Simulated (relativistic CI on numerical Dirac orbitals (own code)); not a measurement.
**Line list: Forbidden lines, Lr XCVI**

Computed by Dirac-Coulomb-Breit CI, orbitals from a KLI potential per configuration, QED by a radiative potential, unscaled Slater integrals (own radial code, finite nucleus).

CI space (outside the closed core 1s2): 2s²2p⁴, 2s2p⁵, 2p⁶, 2s²2p³3s, 2s²2p³3p, 2s²2p³3d, 2p⁵3s, 2p⁵3p, 2s2p⁴3s, 2p⁵3d, 2s2p⁴3p, 2s²2p³4s, 2s2p⁴3d, 2s²2p³4p, 2s²2p³4d, 2s²2p³4f. Levels of other configurations are missing.

| λ vac (Å) | Lower | Upper | Type | A (s⁻¹) | gf | Branching (%) |
| --- | --- | --- | --- | --- | --- | --- |
| 0.4845 | 2s²2p⁴ ³P2 [1] | 2s²2p³3p ³P2 [77] | E2 | 3.69e+12 | 6.49e-04 | 5.6 |
| 0.4846 | 2s²2p⁴ ³P2 [1] | 2s²2p³3p ³P0 [76] | E2 | 1.03e+13 | 3.63e-04 | 14.9 |
| 0.4846 | 2s²2p⁴ ³P2 [1] | 2s²2p³3p ⁵P3 [75] | E2 | 3.92e+12 | 9.66e-04 | 5.9 |
| 0.4863 | 2s²2p⁴ ³P2 [1] | 2s²2p³4f ³F3 [72] | E2 | 4.02e+13 | 9.97e-03 | 3.3 |
| 0.4863 | 2s²2p⁴ ³P2 [1] | 2s²2p³4f ³F4 [71] | E2 | 6.69e+13 | 2.14e-02 | 5.4 |
| 0.4882 | 2s²2p⁴ ¹S0 [2] | 2s²2p³4f ¹D2 [74] | E2 | 3.60e+13 | 6.43e-03 | 3.0 |
| 0.4928 | 2s²2p⁴ ³P2 [1] | 2s²2p³4p ³P0 [58] | E2 | 9.69e+12 | 3.53e-04 | 5.2 |
| 0.4935 | 2s²2p⁴ ³P2 [1] | 2s²2p³4p ³P1 [56] | E2 | 3.54e+12 | 3.87e-04 | 2.1 |
| 0.4935 | 2s²2p⁴ ³P2 [1] | 2s²2p³4p ³D3 [55] | E2 | 3.62e+12 | 9.26e-04 | 2.1 |
| 0.6466 | 2s²2p⁴ ³P2 [1] | 2s²2p³3d ³F°4 [23] | M2 | 1.09e+12 | 6.14e-04 | 52.1 |
| 0.6644 | 2s²2p⁴ ³P2 [1] | 2s²2p³3p ³P0 [18] | E2 | 2.06e+13 | 1.37e-03 | 25.7 |
| 0.6676 | 2s²2p⁴ ³P2 [1] | 2s²2p³3p ³P1 [16] | E2 | 8.13e+12 | 1.63e-03 | 13.4 |
| 0.6677 | 2s²2p⁴ ³P2 [1] | 2s²2p³3p ³D3 [15] | E2 | 8.12e+12 | 3.80e-03 | 13.3 |
| 0.6678 | 2s²2p⁴ ³P1 [3] | 2s²2p³3p ³P2 [77] | E2 | 3.35e+12 | 1.12e-03 | 5.1 |
| 0.6680 | 2s²2p⁴ ³P1 [3] | 2s²2p³3p ⁵P3 [75] | E2 | 2.24e+12 | 1.05e-03 | 3.4 |
| 0.6684 | 2s²2p⁴ ¹D2 [4] | 2s²2p³3p ³P0 [76] | E2 | 3.91e+12 | 2.62e-04 | 5.6 |
| 0.6684 | 2s²2p⁴ ¹D2 [4] | 2s²2p³3p ⁵P3 [75] | E2 | 1.79e+12 | 8.38e-04 | 2.7 |
| 0.6697 | 2s²2p⁴ ¹S0 [2] | 2s²2p³3p ³P2 [17] | E2 | 4.10e+12 | 1.38e-03 | 6.8 |
| 0.7417 | 2s²2p⁴ ¹D2 [4] | 2s²2p³3p ³P0 [38] | E2 | 9.29e+12 | 7.66e-04 | 42.9 |
| 0.7455 | 2s²2p⁴ ³P1 [3] | 2s²2p³3p ³D1 [37] | E2 | 4.62e+12 | 1.15e-03 | 37.3 |
| 0.7457 | 2s2p⁵ ³P°2 [5] | 2s2p⁴3p ³P°0 [53] | E2 | 9.26e+12 | 7.72e-04 | 2.5 |
| 0.7457 | 2s²2p⁴ ³P1 [3] | 2s²2p³3p ³P2 [36] | M1 | 4.73e+11 | 1.97e-04 | 2.1 |
| 0.7457 | 2s²2p⁴ ³P1 [3] | 2s²2p³3p ³P2 [36] | E2 | 1.96e+12 | 8.18e-04 | 8.8 |
| 0.7461 | 2s²2p⁴ ¹D2 [4] | 2s²2p³3p ³D1 [37] | E2 | 4.62e+12 | 1.16e-03 | 37.2 |
| 0.7463 | 2s²2p⁴ ¹D2 [4] | 2s²2p³3p ³P2 [36] | M1 | 6.18e+11 | 2.58e-04 | 2.8 |
| 0.7463 | 2s²2p⁴ ¹D2 [4] | 2s²2p³3p ³P2 [36] | E2 | 6.26e+12 | 2.62e-03 | 28.1 |
| 0.7496 | 2s²2p⁴ ³P2 [1] | 2s²2p³3p ³P1 [14] | M1 | 1.62e+12 | 4.10e-04 | 14.2 |
| 0.7496 | 2s²2p⁴ ³P2 [1] | 2s²2p³3p ³P1 [14] | E2 | 9.07e+12 | 2.29e-03 | 79.4 |
| 0.7497 | 2s²2p⁴ ³P2 [1] | 2s²2p³3p ³D2 [13] | M1 | 9.74e+11 | 4.10e-04 | 5.7 |
| 0.7497 | 2s²2p⁴ ³P2 [1] | 2s²2p³3p ³D2 [13] | E2 | 1.26e+13 | 5.31e-03 | 73.6 |
| 0.7499 | 2s²2p⁴ ³P1 [3] | 2s²2p³3p ³F3 [35] | E2 | 1.79e+12 | 1.05e-03 | 12.9 |
| 0.7503 | 2s²2p⁴ ³P1 [3] | 2s²2p³3p ³F2 [34] | E2 | 7.90e+12 | 3.33e-03 | 66.9 |
| 0.7505 | 2s²2p⁴ ¹D2 [4] | 2s²2p³3p ³F3 [35] | E2 | 1.07e+13 | 6.34e-03 | 77.6 |
| 0.7506 | 2s²2p⁴ ³P1 [3] | 2s²2p³3p ⁵P1 [33] | M1 | 1.63e+12 | 4.13e-04 | 17.9 |
| 0.7506 | 2s²2p⁴ ³P1 [3] | 2s²2p³3p ⁵P1 [33] | E2 | 1.80e+12 | 4.57e-04 | 19.8 |
| 0.7510 | 2s²2p⁴ ¹D2 [4] | 2s²2p³3p ³F2 [34] | M1 | 1.16e+12 | 4.90e-04 | 9.8 |
| 0.7512 | 2s²2p⁴ ¹D2 [4] | 2s²2p³3p ⁵P1 [33] | E2 | 1.80e+12 | 4.58e-04 | 19.8 |
| 0.7544 | 2s²2p⁴ ¹S0 [2] | 2s²2p³3p ³D2 [13] | E2 | 3.50e+12 | 1.49e-03 | 20.4 |
| 1.7408 | 2s²2p⁴ ³P1 [3] | 2s²2p⁴ ³P0 [7] | M1 | 5.72e+12 | 2.60e-03 | 59.9 |
| 1.7619 | 2s²2p⁴ ³P2 [1] | 2s²2p⁴ ¹D2 [4] | M1 | 1.39e+12 | 3.22e-03 | 93.2 |
| 1.7653 | 2s²2p⁴ ³P2 [1] | 2s²2p⁴ ³P1 [3] | M1 | 2.33e+12 | 3.26e-03 | 70.9 |
| 1.7671 | 2s²2p³3p ³D3 [15] | 2s²2p³3p ⁵P3 [75] | M1 | 2.27e+12 | 7.42e-03 | 3.4 |
| 1.7689 | 2s²2p³3p ³D2 [13] | 2s²2p³3p ³F2 [34] | M1 | 2.04e+12 | 4.78e-03 | 17.2 |
| 1.7706 | 2s²2p³3p ³P1 [14] | 2s²2p³3p ⁵P1 [33] | M1 | 2.31e+12 | 3.26e-03 | 25.4 |
| 1.7916 | 2s²2p⁴ ¹S0 [2] | 2s²2p⁴ ³P1 [3] | M1 | 8.98e+11 | 1.30e-03 | 27.3 |

Terms are leading LS components. Brackets give the number of a level in order of energy, since labels repeat. The list gives strong lines, with weight on those to low levels, among the lowest 200 of 342 levels, so that lines to higher ones, which can be the strongest, are missing. Levels whose partners in the same complex of configurations lie outside the list can be far off, and so can their lines. Rates are taken at the computed energies, electric ones in the length gauge.

At this charge energies of transitions that change n are usually good to better than 1 %, and those within a shell (Δn = 0) to a few per cent.

LS names give the leading component of a level, which can be under half, so a name can repeat, a term be missing and a line seem to break the LS rules.

The run behind this took 2 s of wall time on one thread (processor not recorded).
